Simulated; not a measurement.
Pulling on the Cd1–H2 bond in CH4Cd (SMILES [CH3][CdH]) (multiplicity 1 held, fragments rigid). Energies count from the point at 1.682 Å.
Geometry at that point (charge 0, multiplicity 1):
```xyz
6

Cd    -0.28069    -0.15103    -0.04142
H     -1.74995    -0.94161    -0.25822
C      1.58135     0.85090     0.23335
H      2.03124     0.55928     1.18282
H      1.43289     1.93112     0.23533
H      2.27073     0.59541    -0.57191
```

Restricted levels (R-, RO-) in cc, def2 and unpolarised 6-31G sets keep to the state of the molecule at rest. Active spaces are followed from a long bond inwards. Levels need not reach the same state.

Frozen-core correlation.

Codes used: unnamed code (Gaussian orbitals). Values without a source in brackets are computed. In def2 rows elements past Kr take small-core potentials, without spin–orbit coupling.

R-PBE/def2-TZVPP gives 4.041 eV for the energy at R = 5.384 Å.

### Question
Where do these levels fall relative to PBE: R-r2SCAN/def2-TZVPP, R-wB97X-V/def2-TZVPP, R-MP2/def2-TZVPP, R-CCSD(T)/def2-TZVPP, SC-NEVPT2 on CASSCF(2,2)/def2-TZVPP, FIC-MRCISD+Q on CASSCF(2,2)/def2-TZVPP.

### Answer
R-r2SCAN/def2-TZVPP 0.363; R-wB97X-V/def2-TZVPP 1.661; R-MP2/def2-TZVPP 0.769; R-CCSD(T)/def2-TZVPP -1.904; SC-NEVPT2 on CASSCF(2,2)/def2-TZVPP -1.001; FIC-MRCISD+Q on CASSCF(2,2)/def2-TZVPP -0.838 eV. 3 of 6 lie above PBE; the widest gap is to R-CCSD(T)/def2-TZVPP. At this length restricted coupled cluster has broken down and falls well below both multireference levels, which is a failure of the method and not the bond's true energy.

Doubts at one or more of the structures used: a restricted determinant that unrestricted orbitals would lower (R-PBE/def2-TZVPP, R-r2SCAN/def2-TZVPP, R-wB97X-V/def2-TZVPP, R-MP2/def2-TZVPP, R-CCSD(T)/def2-TZVPP); other coupled-cluster roots lie near (R-CCSD(T)/def2-TZVPP); T1 above 0.05 (R-CCSD(T)/def2-TZVPP).

The program is a code for electronic structure.
